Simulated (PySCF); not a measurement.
# Exercise with solution: entropy of an ideal gas

Ga(Cl)3(OH2) (Cl3GaH2O), SMILES O.[Cl][Ga]([Cl])[Cl] (of its parts, which are bonded in the computed structure), neutral, multiplicity 1.

Coordinates come from a B3LYP-D3(BJ)/def2-SVP optimisation. The structure was generated by enumeration; whether it is a known compound was not checked.

B3LYP-D3(BJ)/def2-SVP (PySCF) gives the harmonic wavenumbers 108, 109, 123, 135, 151, 230, 334, 360, 425, 441, 555, 663, 1590, 3714, 3807 cm⁻¹ and the rotational temperatures 0.0728, 0.0720, 0.0492 K. The molar mass is 194.09 g/mol, the symmetry number 1, the spin multiplicity 1.

Task: Work out the entropy at 298.15 K and 1 atm in the rigid-rotor, harmonic-oscillator model.

Result: 
Translation (Sackur–Tetrode at 1 atm): S = R[1.5 ln M + 2.5 ln T − 1.16487] = 174.5 J/(mol K).
Rotation: q = (√π/σ) T^1.5/√(θA θB θC) = 568000, S = R[ln q + 3/2] = 122.6 J/(mol K).
Vibration: with u = 1.4388 ν/T, each mode gives R[u/(e^u − 1) − ln(1 − e^−u)]:
| ν (cm⁻¹) | modes | u | S (J/(mol K)) |
|---|---|---|---|
| 108 | 1 | 0.52 | 13.83 |
| 109 | 1 | 0.53 | 13.75 |
| 123 | 1 | 0.59 | 12.77 |
| 135 | 1 | 0.65 | 12.02 |
| 151 | 1 | 0.73 | 11.13 |
| 230 | 1 | 1.11 | 7.86 |
| 334 | 1 | 1.61 | 5.19 |
| 360 | 1 | 1.74 | 4.69 |
| 425 | 1 | 2.05 | 3.66 |
| 441 | 1 | 2.13 | 3.45 |
| 555 | 1 | 2.68 | 2.23 |
| 663 | 1 | 3.20 | 1.48 |
| 1590 | 1 | 7.67 | 0.03 |
The stiffer modes add less than 0.005 each. Sum 92.1 J/(mol K).
Spin: R ln 1 = 0.0 J/(mol K).
Total 389.2 J/(mol K); the program's own thermochemistry gives 389.2. Translation makes up 45 % and vibration 24 %. Anharmonicity, hindered rotation and orbital degeneracy are left out.
